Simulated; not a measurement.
The numbers below are computed, except where a source is named.
Kinetic energies: the exact non-interacting value of the Kohn-Sham orbitals and orbital-free approximations, in hartree. Species: Ac+ [Rn] 7s2; Cd+ [Kr] 4d10 5s1. Level of theory: non-relativistic Kohn-Sham, PBE, spin-polarised, spherical densities, point nucleus (a radial shooting solver on a logarithmic mesh with Libxc functionals). Every spin shell is full or empty, so the densities are truly spherical. Functionals are evaluated on that one density, not self-consistently.

[
 {"functional": "exact", "Ac+": "23720.9", "Cd+": "5464.50"},
 {"functional": "Thomas-Fermi", "Ac+": "22666", "Cd+": "5172.2"},
 {"functional": "TF + vW", "Ac+": "30768", "Cd+": "7473.7"},
 {"functional": "TF + vW/5", "Ac+": "24287", "Cd+": "5632.5"},
 {"functional": "LC94", "Ac+": "23730", "Cd+": "5468.7"},
 {"functional": "APBEK", "Ac+": "23735", "Cd+": "5471.8"},
 {"functional": "revAPBEK", "Ac+": "23766", "Cd+": "5481.8"},
 {"functional": "Thakkar", "Ac+": "23533", "Cd+": "5434.5"},
 {"functional": "Pearson", "Ac+": "23533", "Cd+": "5414.1"},
 {"functional": "LKT", "Ac+": "27350", "Cd+": "6530.0"},
 {"functional": "PG1", "Ac+": "26547", "Cd+": "6302.3"},
 {"functional": "DePristo-Kress", "Ac+": "23677", "Cd+": "5460.2"},
 {"functional": "Ernzerhof", "Ac+": "23613", "Cd+": "5443.5"}
]

Timing: of two timed runs behind this, the shorter took 0.32 s of wall time and the longer 0.47 s, on one thread (processor not recorded).
